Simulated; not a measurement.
Results of a calculation; reference values are marked as such.
Ionisation ladder of selenium, from Se I to Se XXII. Each ion is in the ground configuration listed by NIST, and IE = E(next ion) - E(this ion). Level of theory: scalar-relativistic Kohn-Sham, PBE, spin-polarised, spherical densities, finite nucleus; open shells are filled with parallel spins first; Fermi nuclear charge, rms radius 4.14 fm (a radial shooting solver on a logarithmic mesh with Libxc functionals).

species       configuration  IE, Delta-SCF (eV)  -e(HOMO) (eV)     HOMO  <r> HOMO (bohr)  IE, NIST (eV)       kind  error (eV)
Se I      [Ar] 3d10 4s2 4p4               9.517          5.605  4p down             2.34          9.752       exp.      -0.235
Se II     [Ar] 3d10 4s2 4p3              21.313         16.404    4p up             2.10          21.20       exp.      +0.117
Se III    [Ar] 3d10 4s2 4p2              31.646         26.369    4p up             1.98          31.70       exp.      -0.051
Se IV     [Ar] 3d10 4s2 4p1              42.522         37.024    4p up             1.88         42.947       exp.      -0.425
Se V          [Ar] 3d10 4s2              68.126         61.723       4s             1.59           68.3  semi-emp.      -0.174
Se VI         [Ar] 3d10 4s1              83.114         76.392    4s up             1.54          81.83       exp.      +1.284
Se VII            [Ar] 3d10              155.26         139.89       3d            0.614         155.33       exp.        -0.1
Se VIII            [Ar] 3d9              187.27         170.99  3d down            0.593            184     theory        +3.3
Se IX              [Ar] 3d8              221.04         203.91  3d down            0.575            219     theory        +2.0
Se X               [Ar] 3d7              256.42         238.50  3d down            0.558            255     theory        +1.4
Se XI              [Ar] 3d6              293.29         274.66  3d down            0.542            291     theory        +2.3
Se XII             [Ar] 3d5              343.44         323.27    3d up            0.521            343     theory        +0.5
Se XIII            [Ar] 3d4              384.87         363.95    3d up            0.508            383     theory        +1.9
Se XIV             [Ar] 3d3              427.76         406.14    3d up            0.496            426     theory        +1.8
Se XV              [Ar] 3d2              472.03         449.74    3d up            0.484            473     theory        -1.0
Se XVI             [Ar] 3d1              517.56         494.66    3d up            0.474            517     theory        +0.6
Se XVII                [Ar]              653.64         632.34       3p            0.504            651  semi-emp.        +3.1
Se XVIII       [Ne] 3s2 3p5              696.62         675.26  3p down            0.498            693  semi-emp.        +3.2
Se XIX         [Ne] 3s2 3p4              739.39         718.24  3p down            0.491            740  semi-emp.        -0.4
Se XX          [Ne] 3s2 3p3              797.00         774.32    3p up            0.484            798  semi-emp.        -1.0
Se XXI         [Ne] 3s2 3p2              842.68         819.98    3p up            0.478            846  semi-emp.        -3.1
Se XXII        [Ne] 3s2 3p1              888.04         865.61    3p up            0.472            887  semi-emp.        +1.0

Reference values: NIST Atomic Spectra Database (exp. = measured, semi-emp. = semi-empirical, theory = theoretical value adopted there). Errors are taken from the NIST values before rounding. The ionisation energy per charge of the ion left behind rises most, in proportion, at Se VII ([Ar] 3d10), from 13.852 to 22.180 eV. Against the entries that are not theoretical the mean signed error is -0.1 % and the largest -2.4 %. Open shells are spherical and high-spin; term and fine-structure splittings are not resolved.

Time and hardware: 23 timed runs behind this took 0.08 to 0.16 s of wall time each (median 0.12 s), on one thread (processor not recorded).
